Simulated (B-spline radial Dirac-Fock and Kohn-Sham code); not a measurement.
## Magnetic form factor of the 5f shell of U³⁺

System: U³⁺, configuration 1s2 2s2 2p6 3s2 3p6 3d10 4s2 4p6 4d10 4f14 5s2 5p6 5d10 5f3 6s2 6p6.

These are calculated numbers from a radial finite-basis atomic code; the model is Dirac-Fock densities. ⟨j_K⟩ is the integral of the 5f radial density with the spherical Bessel function j_K(4πsr), s = sin θ/λ.

Hund's rules give S = 3/2, L = 6, J = 9/2 for 5f3, so g = 0.727, and the dipole approximation is F = ⟨j0⟩ + C₂⟨j2⟩ with C₂ = (2 − g)/g = 1.750.

| s (Å⁻¹) | ⟨j0⟩ | ⟨j2⟩ | ⟨j4⟩ | ⟨j6⟩ | F (dipole) | tabulated ⟨j0⟩ |
| --- | --- | --- | --- | --- | --- | --- |
| 0 | 1.0000 | 0.0000 | 0.0000 | 0.0000 | 1.0000 | 0.9990 |
| 0.05 | 0.9579 | 0.0167 | 0.0001 | 0.0000 | 0.9870 | 0.9576 |
| 0.1 | 0.8434 | 0.0600 | 0.0019 | 0.0000 | 0.9483 | 0.8443 |
| 0.15 | 0.6859 | 0.1140 | 0.0080 | 0.0004 | 0.8855 | 0.6870 |
| 0.2 | 0.5178 | 0.1628 | 0.0198 | 0.0018 | 0.8028 | 0.5179 |
| 0.25 | 0.3635 | 0.1963 | 0.0362 | 0.0050 | 0.7071 | 0.3628 |
| 0.3 | 0.2359 | 0.2117 | 0.0546 | 0.0101 | 0.6063 | 0.2354 |
| 0.35 | 0.1385 | 0.2108 | 0.0722 | 0.0172 | 0.5074 | 0.1388 |
| 0.4 | 0.0693 | 0.1978 | 0.0868 | 0.0253 | 0.4155 | 0.0701 |
| 0.45 | 0.0235 | 0.1771 | 0.0974 | 0.0339 | 0.3335 | 0.0243 |
| 0.5 | -0.0041 | 0.1525 | 0.1037 | 0.0421 | 0.2627 | -0.0038 |
| 0.6 | -0.0234 | 0.1020 | 0.1047 | 0.0554 | 0.1550 | -0.0237 |
| 0.7 | -0.0181 | 0.0595 | 0.0945 | 0.0632 | 0.0861 | -0.0175 |
| 0.8 | -0.0053 | 0.0292 | 0.0785 | 0.0653 | 0.0458 | -0.0043 |
| 0.9 | 0.0069 | 0.0103 | 0.0608 | 0.0628 | 0.0249 | 0.0069 |
| 1 | 0.0155 | 0.0002 | 0.0442 | 0.0571 | 0.0158 | 0.0137 |
| 1.1 | 0.0200 | -0.0037 | 0.0301 | 0.0496 | 0.0135 | 0.0171 |
| 1.2 | 0.0212 | -0.0039 | 0.0190 | 0.0414 | 0.0144 | 0.0185 |
| 1.4 | 0.0177 | 0.0006 | 0.0051 | 0.0259 | 0.0187 | 0.0191 |
| 1.6 | 0.0113 | 0.0057 | -0.0004 | 0.0140 | 0.0213 | – |

Radial moments of the shell: ⟨r²⟩ = 2.347, ⟨r⁴⟩ = 10.91, ⟨r⁶⟩ = 90.54 in powers of bohr. Tabulated ⟨j0⟩: the fit in Brown, International Tables for Crystallography C, 4.4.5, itself from free-ion calculations whose configuration may differ.
